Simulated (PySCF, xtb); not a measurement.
C3H9ClSi2, SMILES C/C=C(\[SiH2]Cl)[SiH3]. The values are those of a single conformer.

Harmonic wavenumbers (cm⁻¹) from GFN2-xTB run with xtb at its own minimum, in rising order: 30, 83, 89, 115, 187, 194, 215, 353, 415, 468, 487, 525, 553, 561, 601, 704, 781, 785, 789, 813, 835, 915, 1007, 1022, 1125, 1325, 1395, 1467, 1475, 1653, 2229, 2237, 2248, 2251, 2272, 2989, 2996, 3007, 3052.

### Question
What does PBE-D3(BJ)/def2-SVP (PySCF) give at its own minimum? (The exact figures need the calculation; the answer reports its results.)

### Answer
44, 96, 120, 141, 157, 178, 205, 353, 400, 497, 531, 559, 631, 641, 703, 822, 850, 884, 889, 899, 915, 922, 956, 1012, 1110, 1296, 1332, 1386, 1401, 1617, 2149, 2154, 2162, 2164, 2179, 2960, 3017, 3029, 3079. Paired by order, the mean absolute difference is 51 cm⁻¹ and the zero-point energies are 63.3 and 63.5 kcal/mol.
